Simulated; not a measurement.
Reactions of C$_{3}$H$_{6}$FIn, SMILES `C=C(F)[CH2][InH2]`.

Calculated with an electronic-structure code (gas phase, PBE0-D4/def2-TZVP geometries, no zero-point term in ΔE). CCSD(T)/CBS is the MP2 limit (def2-TZVPP, def2-QZVPP) plus CCSD(T) − MP2 in def2-TZVPP, frozen cores. This one scheme is used for every species, atoms too. For atomizations the MP2-based limit and the directly extrapolated one differ by several kJ/mol either way, and by 10 to 25 for some Ge, Se and Sn compounds, so smaller differences from it don't rank the levels. Functionals use def2-TZVPP. Open shells (•) are unrestricted, without spin–orbit coupling. Spin–orbit coupling would lower the free atoms: a little for C, F; strongly for In. def2 core potentials past Kr. Bonds to Ge, In are less sure, by a few kJ/mol each and by 10 to 20 or more in all where they break to atoms, as the def2 sets lack core-valence functions. Scalar relativity is left out up to krypton. One conformer a species, not always the lowest.

```json
{"reaction": "`C=C(F)[CH2][InH2]` + `B1CO1` → `[InH2][B]1CO1` + `C=C(C)F`", "ωB97M-V (kJ/mol)": "-21"}
{"reaction": "`C=C(F)[CH2][InH2]` → 3 C• + F• + 6 H• + In•", "ωB97M-V (kJ/mol)": "3915"}
{"reaction": "`C=C(F)[CH2][InH2]` + `CN[SiH3]` → `C[N]([SiH3])[InH2]` + `C=C(C)F`", "ωB97M-V (kJ/mol)": "-44"}
{"reaction": "`C=C(F)[CH2][InH2]` → `C=C[CH2][InH][F]`", "ωB97M-V (kJ/mol)": "-125"}
{"reaction": "`C=C(F)[CH2][InH2]` → `C=[CH][In]([CH3])[F]`", "ωB97M-V (kJ/mol)": "-147"}
{"reaction": "`C=C(F)[CH2][InH2]` + `N[SiH3]` → `C=C(F)N[SiH3]` + `[CH3][InH2]`", "ωB97M-V (kJ/mol)": "7"}
{"reaction": "`C=C(F)[CH2][InH2]` + `[OH][GeH3]` → `[GeH3][O][CH2][InH2]` + `C=CF`", "ωB97M-V (kJ/mol)": "99"}
{"reaction": "`C=C(F)[CH2][InH2]` + H₂ → `[CH3][InH2]` + `C=CF`", "ωB97M-V (kJ/mol)": "-31"}
{"reaction": "`C=C(F)[CH2][InH2]` + NH₃ → `[NH2][InH2]` + `C=C(C)F`", "ωB97M-V (kJ/mol)": "-35"}
{"reaction": "`C=C(F)[CH2][InH2]` + `N=C(O)O` → `N=C(O)[O][InH2]` + `C=C(C)F`", "ωB97M-V (kJ/mol)": "-71"}
```

Task: Give the CCSD(T)/CBS values in the same order. (Best estimate.)

Result: Computed: -19, 3900, -53, -144, -170, 15, 101, -29, -35, -77 kJ/mol.

Largest T1 diagnostic: 0.016, for `B1CO1`.

Wall times of runs on species here (2 to 12 atoms): PBE0-D4/def2-TZVPP single point (19 runs), 0.05 to 5.5 s each on 2 to 4 threads; wB97M-V/def2-TZVPP single point (19 runs), 0.15 to 17 s each on 2 to 4 threads; CCSD(T)/def2-QZVPP single point (4 runs), 0.15 to 49 s each on 2 to 4 threads; PBE0-D4/def2-TZVP vibrational analysis (19 runs), 0.15 s to 4 min each on 2 to 4 threads, plus one NVIDIA H100 GPU for one of the runs. They ran on various AMD EPYC, Arm Neoverse and Intel Xeon processors (where recorded). Some hosts and some GPUs were shared, and the program was a development build.
